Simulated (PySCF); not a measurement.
One of the candidates below gave these computed data.

All candidates are C8H12P2.

| technique | computed result |
| --- | --- |
| Dipole | 1.26 D [PBE0/pcSseg-1] |
| Rotational structure | rotational constants A, B, C: 1.922, 0.664, 0.553 GHz [GFN2-xTB] |
| 13C NMR | chemical shifts (computed TMS as zero) by class: 231.2 (1 C), 162.5 (2 C), 146.2 (1 C), 45.9 (1 C), 34.2 (2 C), 30.8 (1 C) ppm [GIAO PBE0/pcSseg-1] |
| NMR, other nuclei | isotropic shieldings of nuclei other than C and H, by class: 57 (2 P) ppm [GIAO PBE0/pcSseg-1] |
| 1H NMR | chemical shifts (computed TMS as zero) by class: 9.04 (2 H), 3.58 (1 H), 2.75 (3 H), 1.67 (6 H) ppm [GIAO PBE0/pcSseg-1] |

The electronic properties come from PySCF, for the isolated species, density fitting. Levels stand in brackets. The structure is a single GFN2-xTB conformer in the gas phase; no vibrational or solvent corrections. GFN2-xTB frequencies show an imaginary mode (40i cm⁻¹), so this geometry is no minimum at that level. NMR classes are plain means over equivalent atoms (diastereotopic ones count apart unless rotation or inversion swaps them), as if these changed places fast.

Problem. Which candidate is it?
A. `Cc1cpc(C(C)C)pc1`
B. `Cc1ccpc(C(C)C)p1`
C. `Cc1pcc(C(C)C)cp1`
D. `Cc1cc(C(C)C)pcp1`
E. `CC(C)(C)c1cpcpc1`

Solution. A. It is `Cc1cpc(C(C)C)pc1`. Numbering: `[CH3:1][c:2]1[cH:3][p:4][c:5]([CH:6]([CH3:7])[CH3:8])[p:9][cH:10]1`. 8 carbons fall into 6 classes; from least to most shielded: substituted aromatic carbon [C5] (231.2 ppm), aromatic CH carbon [C3/C10] (162.5 ppm, 2 C), substituted aromatic carbon [C2] (146.2 ppm), benzylic-type carbon [C6] (45.9 ppm), methyl carbon [C7/C8] (34.2 ppm, 2 C), benzylic-type carbon [C1] (30.8 ppm). Hydrogen classes from least to most shielded: 2 H on 2 aromatic CH carbons, C3/C10 (9.04 ppm), 1 H on a benzylic-type carbon, C6 (3.58 ppm), 3 H on a benzylic-type carbon, C1 (2.75 ppm, a mean of values up to 0.8 ppm apart in this geometry), 6 H on 2 methyl carbons, C7/C8 (1.67 ppm). The other shieldings belong to: 57 ppm, phosphorus bonded to 2 C [P4/P9]. By its constants the optimised geometry is an asymmetric top.

The others, at the same levels:
- `Cc1ccpc(C(C)C)p1` fails: it has 7 carbon classes against 6; its computed 13C shifts are 238.0 (1 C), 178.7 (1 C), 162.5 (1 C), 138.9 (1 C), 46.5 (1 C), 33.9 (2 C), 28.9 (1 C) ppm, 1H shifts are 9.38 (1 H), 8.34 (1 H), 3.54 (1 H), 2.99 (3 H), 1.68 (6 H) ppm and rotational constant A is 1.713 GHz (against 1.922 GHz).
- `Cc1cc(C(C)C)pcp1` fails: it has 7 carbon classes against 6; its computed 13C shifts are 195.6 (1 C), 194.7 (1 C), 180.0 (1 C), 140.6 (1 C), 47.9 (1 C), 32.5 (2 C), 29.8 (1 C) ppm, 1H shifts are 10.80 (1 H), 8.25 (1 H), 3.06 (3 H), 2.90 (1 H), 1.65 (6 H) ppm and rotational constant A is 1.679 GHz (against 1.922 GHz).
- `CC(C)(C)c1cpcpc1` fails: it has 5 carbon classes against 6; its computed 13C shifts are 192.0 (1 C), 159.1 (1 C), 158.4 (2 C), 40.5 (1 C), 33.3 (3 C) ppm, 1H shifts are 10.79 (1 H), 9.43 (2 H), 1.46 (9 H) ppm and rotational constant A is 1.658 GHz (against 1.922 GHz).
- `Cc1pcc(C(C)C)cp1` fails: its computed 13C shifts are 215.6 (1 C), 161.0 (2 C), 156.1 (1 C), 45.9 (1 C), 30.6 (1 C), 27.0 (2 C) ppm, 1H shifts are 9.09 (2 H), 3.38 (3 H), 2.80 (1 H), 1.35 (6 H) ppm and smallest rotational constant is 0.518 GHz (against 0.553 GHz).

Each candidate is one conformer, not necessarily the lowest. Dipoles, sizes and rotational constants follow the conformer. The torsions of the flexible species, by atom-mapped SMILES:
- `[CH3:1][c:2]1[cH:3][p:4][c:5]([CH:6]([CH3:7])[CH3:8])[p:9][cH:10]1`: P4–C5–C6–C7 62°
- `[CH3:1][c:2]1[cH:3][cH:4][p:5][c:6]([CH:7]([CH3:8])[CH3:9])[p:10]1`: P5–C6–C7–C8 -67°
- `[CH3:1][c:2]1[cH:3][c:4]([CH:5]([CH3:6])[CH3:7])[p:8][cH:9][p:10]1`: C3–C4–C5–C6 -117°
- `[CH3:1][C:2]([CH3:3])([CH3:4])[c:5]1[cH:6][p:7][cH:8][p:9][cH:10]1`: C1–C2–C5–C6 -60°
- `[CH3:1][c:2]1[p:3][cH:4][c:5]([CH:6]([CH3:7])[CH3:8])[cH:9][p:10]1`: C4–C5–C6–C7 66°

Time and hardware: 5 timed runs behind this (PBE0/pcSseg-1 NMR shielding; inputs of 22 atoms) took 44 s to 2.4 min of wall time each (median 73 s), on one thread of Arm Neoverse V2 or Intel Xeon 6975P-C (where recorded). Some hosts were shared, so the times are rough.
